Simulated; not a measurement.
A set of 12 reactions (group exchange), with CCSD(T)/CBS values in kJ/mol:

```
                                                                       reaction      ΔE
                                         `Br[SiH2]Br` + BH₃ → `B[SiH2]Br` + HBr   108.6
     `[CH3][Zn][SiH2]Cl` + `[CH3][SnH3]` → `[CH3][SnH2][CH3]` + `Cl[SiH2][ZnH]`     4.0
                `F[SiH2][SiH](F)Br` + `C#CC=C` → `C#C[SiH2]F` + `C=C[SiH](F)Br`   -77.6
                              `O=CCB(F)F` + `OC(F)Cl` → `OC(F)B(F)F` + `O=CCCl`    56.0
`[NH2][AlH][SiH](F)[SiH3]` + `CNCOC` → `CO[SiH](F)[SiH3]` + `CN[CH2][AlH][NH2]`  -138.0
                                 `C[SiH2]B(F)S` + CH₃OH → `OCB(F)S` + `C[SiH3]`   -17.7
                    `O=CCB(F)F` + `O[Si](F)(F)F` → `FB(F)[Si](F)(F)F` + `O=CCO`   239.2
                         `C[SiH](O)C=O` + `NC(F)S` → `C[SiH2]O` + `NC(F)(S)C=O`    -4.5
                            `BC=C1CC1` + `CC[SiH2]F` → `BC[SiH2]F` + `CC=C1CC1`    -5.5
            `C[SiH]1[SiH2]B1[SiH3]` + `CCBr` → `[SiH3]CCBr` + `C[SiH]1B[SiH2]1`    30.0
                                  `OC(F)BCl` + `C=C=CC` → `C=C=C(C)BCl` + `OCF`   -59.5
                                  `C#CCOC(=O)OC` + `CC` → `CCCOC(=O)OC` + `C#C`    -2.7
```

Calculated with an electronic-structure code (gas phase, PBE0-D4/def2-TZVP geometries, no zero-point term in ΔE). CCSD(T)/CBS is the MP2 limit (def2-TZVPP, def2-QZVPP) plus CCSD(T) − MP2 in def2-TZVPP, frozen cores. This one scheme is used for every species. DFT in def2-TZVPP. B3LYP here is the variant with VWN-RPA as its local correlation; programs differ in this. Elements past krypton have def2 core potentials. For Br, Sn outer-core shells are correlated without core-valence functions, which leaves a few kJ/mol of doubt a bond. Scalar relativity is left out up to krypton. One conformer a species, not always the lowest.

(1) Give the mean, mean absolute and largest difference (level minus CCSD(T)/CBS, kJ/mol) for: r2SCAN-D4, B3LYP-D4, ωB97X-V, ωB97M-V, B2PLYP, PBE0, B3LYP, MP2/def2-TZVPP, CCSD/def2-TZVPP, CCSD(T)/def2-TZVPP, HF/def2-QZVPP, MP2/def2-QZVPP, MP2/CBS(def2), CCSD/CBS(def2). (Best estimate.)

The largest T1 diagnostic in the set is 0.014, for `O=CCB(F)F` (customary mark 0.02).

CCSD(T)/CBS is a level of theory with its own doubt, and the functionals carry their triple-zeta basis error, so these figures describe this set and don't rank the functionals.

## Answers

(1) The calculation gave: 
```
             level  mean  mean absolute  largest
         r2SCAN-D4   2.7            5.5     13.4
          B3LYP-D4   1.5            4.6     14.2
           ωB97X-V   0.1            4.4    -14.1
           ωB97M-V  -0.7            2.6     -6.6
            B2PLYP   0.8            2.6      7.5
              PBE0   3.3            7.6     21.5
             B3LYP   1.8            6.5     14.5
    MP2/def2-TZVPP  -0.6            5.6     -9.1
   CCSD/def2-TZVPP  -0.9            2.0     -6.0
CCSD(T)/def2-TZVPP  -0.6            1.8     -6.2
     HF/def2-QZVPP  -0.6            5.8     13.2
    MP2/def2-QZVPP  -0.3            5.8    -11.7
     MP2/CBS(def2)   0.0            5.8     13.6
    CCSD/CBS(def2)  -0.3            1.4      3.4
```

Wall times of runs on species here (2 to 18 atoms): PBE0-D4/def2-TZVPP single point (47 runs), 0.4 to 6.5 s each on 2 to 4 threads, plus one NVIDIA H100 GPU for 2 of the runs; r2SCAN-D4/def2-TZVPP single point (47 runs), 0.65 to 8.5 s each on 2 to 4 threads, plus one NVIDIA H100 GPU for 2 of the runs; B97M-V/def2-TZVPP single point (39 runs), 0.85 to 32 s each on 2 to 4 threads, plus one NVIDIA H100 GPU for one of the runs; CCSD(T)/def2-QZVPP single point (8 runs), 4.6 s to 4.8 min each on 2 threads, plus one NVIDIA H100 GPU for 3 of the runs; PBE0-D4/def2-TZVP relaxation (47 runs), 2 to 90 s each on 2 to 4 threads, plus one NVIDIA H100 GPU for 4 of the runs; PBE0-D4/def2-TZVP vibrational analysis (38 runs), 3.5 s to 4.4 min each on 2 to 4 threads, plus one NVIDIA H100 GPU for 2 of the runs. They ran on various AMD EPYC, Arm Neoverse and Intel Xeon processors (where recorded). Some hosts and some GPUs were shared with other jobs. The program was a development build.
